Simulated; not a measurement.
A nudged elastic band was laid between two geometries of H2N + H7N3Si (14 atoms, charge 0, multiplicity 2).

Computed with an electronic-structure code, UKS B3LYP-D4/6-31G*.

```
movable images  : 7
climbing image  : yes
spring          : 5.0 eV/Å²
optimiser       : quadratic models (default)
start path      : through a guess of the saddle point
force threshold : 0.03 eV/Å
iteration limit : 60
end points      : relaxed
```

First end point:

```xyz
14
Properties=species:S:1:pos:R:3
Si -0.346 0.183 -0.045
H -0.855 0.282 1.362
N 1.364 0.322 0.142
H 1.767 -0.118 0.966
H 1.972 0.250 -0.665
N -0.758 1.394 -1.202
H -1.710 1.457 -1.539
H -0.316 2.302 -1.146
N -1.155 -1.235 -0.638
H -1.270 -2.021 -0.009
H -0.959 -1.558 -1.579
N 1.097 -0.551 3.045
H 0.358 -1.118 3.489
H 0.819 0.413 3.285
```

Last end point:

```xyz
14
Properties=species:S:1:pos:R:3
Si -0.224 0.149 -0.203
H -0.339 0.188 2.580
N 1.492 -0.052 -0.451
H 2.073 -0.390 0.307
H 1.964 0.686 -0.963
N -0.730 1.506 -1.177
H -1.526 1.343 -1.785
H -0.787 2.425 -0.753
N -1.010 -1.272 -0.840
H -1.870 -1.603 -0.419
H -0.408 -2.049 -1.091
N 0.115 -0.089 3.455
H 0.188 -1.105 3.418
H 1.070 0.263 3.389
```

What changes between the two ends?

Bonds broken: Si1–H2. Bonds formed: H2–N12. H2N + H7N3Si becomes H3N + H6N3Si.

Give the energies along the band, and the barrier.

The forces met the threshold. The highest image is number 4 of 0 to 8, 6.3 kcal/mol above the first end and 17.0 kcal/mol above the last; the last end lies 10.7 kcal/mol below the first. A vibrational analysis at the climbing image gives one clearly imaginary mode, 1104i cm⁻¹: a first-order saddle point.

```
image  path coordinate (Å)  energy (kcal/mol)  Si1–H2 (Å)  H2–N12 (Å)
    0                 0.00                0.0        1.50        2.71
    1                 0.84                0.4        1.50        2.39
    2                 1.68                1.7        1.49        2.25
    3                 2.52                2.9        1.49        2.12
    4                 3.35                6.3        1.63        1.46
    5                 4.49               -5.9        2.25        1.03
    6                 5.62               -9.1        2.64        1.03
    7                 6.76              -10.5        2.76        1.02
    8                 7.89              -10.7        2.79        1.02
```

What is the geometry of the highest image?


```xyz
14
Properties=species:S:1:pos:R:3:forces:R:3
Si -0.003 0.037 -0.002 0.00 0.00 0.01
H 0.082 -0.189 1.610 0.00 0.00 0.00
N 1.670 0.232 -0.411 0.00 0.00 0.00
H 2.356 -0.282 0.129 0.00 0.00 -0.01
H 1.955 0.312 -1.381 0.00 0.00 0.01
N -0.774 1.399 -0.725 0.00 0.00 0.00
H -1.784 1.467 -0.717 0.00 0.00 0.00
H -0.330 2.307 -0.678 0.00 0.00 0.00
N -0.983 -1.308 -0.491 -0.01 0.00 -0.01
H -0.896 -2.177 0.021 0.00 0.00 0.00
H -1.161 -1.480 -1.474 0.00 0.00 0.00
N 0.180 -0.446 3.049 0.00 0.01 0.00
H -0.832 -0.366 3.237 0.00 0.00 0.00
H 0.525 0.494 3.298 0.00 0.00 0.00
```

What are the harmonic wavenumbers there?

1104i, 47, 59, 72, 219, 238, 271, 272, 351, 395, 421, 454, 455, 475, 603, 649, 750, 790, 843, 861, 928, 931, 1125, 1210, 1604, 1608, 1615, 1618, 3324, 3431, 3542, 3544, 3576, 3643, 3646, 3677 cm⁻¹.

The run took 5.3 min on 4 threads of Arm Neoverse V2, with other jobs on the host, peak memory 0.32 GiB.
